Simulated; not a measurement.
All-electron atom: Li III in 1s1. Calculated with a radial shooting solver on a logarithmic mesh with Libxc functionals: non-relativistic Kohn-Sham, exchange-only LDA, spin-unpolarised, spherical densities, point nucleus; without spin polarisation the odd electron is poorly described.

Radial electron density D(r) = 4 pi r^2 rho(r):

| r (bohr) | D(r) (e/bohr) |
|---|---|
| 0.02257 | 0.04499 |
| 0.02484 | 0.05377 |
| 0.02735 | 0.06419 |
| 0.0301 | 0.07650 |
| 0.0334 | 0.09234 |
| 0.03677 | 0.1096 |
| 0.04047 | 0.1299 |
| 0.04455 | 0.1536 |
| 0.04943 | 0.1837 |
| 0.05441 | 0.2160 |
| 0.0599 | 0.2533 |
| 0.06593 | 0.2960 |
| 0.07316 | 0.3490 |
| 0.08053 | 0.4046 |
| 0.08864 | 0.4670 |
| 0.09758 | 0.5364 |
| 0.1083 | 0.6196 |
| 0.1192 | 0.7033 |
| 0.1312 | 0.7933 |
| 0.1444 | 0.8883 |
| 0.159 | 0.9870 |
| 0.1764 | 1.096 |
| 0.1942 | 1.194 |
| 0.2137 | 1.289 |
| 0.2352 | 1.375 |
| 0.261 | 1.454 |
| 0.2873 | 1.508 |
| 0.3163 | 1.542 |
| 0.3482 | 1.550 |
| 0.3863 | 1.527 |
| 0.4252 | 1.475 |
| 0.4681 | 1.393 |
| 0.5152 | 1.285 |
| 0.5717 | 1.142 |
| 0.6293 | 0.9935 |
| 0.6927 | 0.8370 |
| 0.7625 | 0.6807 |
| 0.8461 | 0.5208 |
| 0.9314 | 0.3890 |
| 1.025 | 0.2771 |
| 1.128 | 0.1875 |
| 1.242 | 0.1199 |
| 1.378 | 0.06877 |
| 1.517 | 0.03834 |
| 1.67 | 0.01981 |
| 1.838 | 0.009424 |
| 2.04 | 0.003800 |
| 2.245 | 0.001480 |
| 2.472 | 0.0005160 |
| 2.721 | 0.0001593 |

D(r) has 1 maximum, at r = 0.343 bohr.

Cost: the run behind this needed 0.04 s (wall time) on one thread (processor not recorded).
